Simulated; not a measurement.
Species: Ge III. Configuration: [Ar] 3d9.75 4s2 4f0.25 (fractional occupations, a model configuration). All-electron calculation, scalar-relativistic Kohn-Sham, PBE, spin-polarised, spherical densities, point nucleus; open shells are filled with parallel spins first. Program: a radial shooting solver on a logarithmic mesh with Libxc functionals.

Local quantities along the radius. ELF = 1/(1 + alpha^2) is the electron localisation function; alpha = (tau - tau_W)/tau_unif compares the Pauli kinetic energy density with that of the uniform gas (summed over spins); 4 pi r^2 rho is in e/bohr; r v_xc is r times the local exchange-correlation potential of spin up (hartree bohr); -r V(r) is the screened charge that the Kohn-Sham potential of spin up presents (atomic units). tau is taken from the large components.

r (bohr)    ELF    alpha  4 pi r^2 rho    r v_xc  -r V(r)
0.002132  1.000  0.01834         1.320  -0.09866    31.76
0.002889  1.000  0.01896         2.271   -0.1169    31.66
0.003916  1.000  0.02028         3.841   -0.1415    31.53
0.005265  0.999  0.02250         6.265   -0.1724    31.35
0.007135  0.999  0.02630         10.04   -0.2125    31.11
0.00967   0.999  0.03279         15.42   -0.2614    30.78
0.01311   0.998  0.04446         22.38   -0.3185    30.34
0.01776   0.995  0.06731         30.09   -0.3807    29.76
0.02407   0.986   0.1175         36.63   -0.4420    29.01
0.03236   0.947   0.2376         39.34   -0.4912    28.09
0.04386   0.757   0.5658         37.10   -0.5223    26.90
0.05944   0.388    1.255         32.65   -0.5353    25.44
0.08056   0.306    1.506         32.71   -0.5690    23.69
0.1092    0.573   0.8624         40.11   -0.7184    21.71
0.148     0.788   0.5187         45.84   -0.8526    19.43
0.1989    0.724   0.6176         38.93   -0.8772    16.97
0.2696    0.305    1.510         25.73   -0.8026    14.25
0.3654    0.323    1.449         23.64   -0.8796    11.52
0.4952    0.706   0.6446         28.57    -1.105    8.903
0.6712    0.763   0.5578         23.86    -1.153    6.578
0.9096    0.555   0.8947         12.33    -1.009    4.885
1.233     0.238    1.787         4.863   -0.8132    3.818
1.657     0.263    1.675         2.249   -0.7239    3.243
2.246     0.605   0.8075         1.009   -0.6311    2.883
3.044     0.229    1.837        0.2713   -0.4899    2.629
4.126     0.002    25.38       0.05459   -0.4752    2.561
5.592     0.003    18.51       0.04504   -0.4970    2.541
7.578     0.004    16.77       0.03651   -0.3750    2.389
10.19     0.001    28.18       0.01246   -0.3593    2.362
13.81     0.000    109.2      0.001205   -0.2375    2.238

On this mesh the ELF has minima near r = 0.069, 0.31, 1.4 bohr, which separate the shells, and maxima near 0.17 (0.79), 0.58 (0.77), 2.6 (0.63).

The run behind this took 0.24 s of wall time on one thread of AMD EPYC 7R43. The host was shared with other jobs, which can slow a run.
